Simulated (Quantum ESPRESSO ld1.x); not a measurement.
The numbers below are computed, except where a source is named.
The curium ion Cm69+, 27 electrons, occupied as [Ar] 3d9. Code: ld1.x of Quantum ESPRESSO 7.5. Model: Dirac Kohn-Sham, revPBE, spin-unpolarised, spherical densities, point nucleus; open shells fill j = l - 1/2 first.

Normalised radial functions P(r) = r R(r) (large component), r in bohr:

r	3s1/2	3p3/2
0.00124	0.7438	0.0210
0.001539	0.8351	0.0311
0.001911	0.9283	0.0457
0.002371	1.0188	0.0670
0.002943	1.0994	0.0976
0.003652	1.1603	0.1412
0.004533	1.1881	0.2027
0.005626	1.1655	0.2877
0.006982	1.0726	0.4030
0.008666	0.8881	0.5550
0.01076	0.5941	0.7483
0.01335	0.1831	0.9817
0.01657	-0.3308	1.2434
0.02056	-0.8985	1.5037
0.02552	-1.4252	1.7082
0.03167	-1.7686	1.7749
0.03931	-1.7618	1.6032
0.04878	-1.2699	1.1033
0.06055	-0.2766	0.2486
0.07514	1.0350	-0.8622
0.09326	2.2782	-1.9756
0.1157	3.0006	-2.7413
0.1437	2.9373	-2.8780
0.1783	2.2096	-2.3686
0.2213	1.2587	-1.5093
0.2746	0.5222	-0.7186
0.3408	0.1486	-0.2418
0.423	0.0267	-0.0532

3s1/2: eigenvalue -10646.3 eV, 2 radial nodes at r = 0.0145, 0.0635 bohr, <r> = 0.135 bohr, 90 % of the charge inside 0.198 bohr. 3p3/2: eigenvalue -9114.4 eV, 1 radial node at r = 0.0637 bohr, <r> = 0.143 bohr, 90 % of the charge inside 0.214 bohr.

The run behind this took 0.77 s of wall time on one thread (processor not recorded).
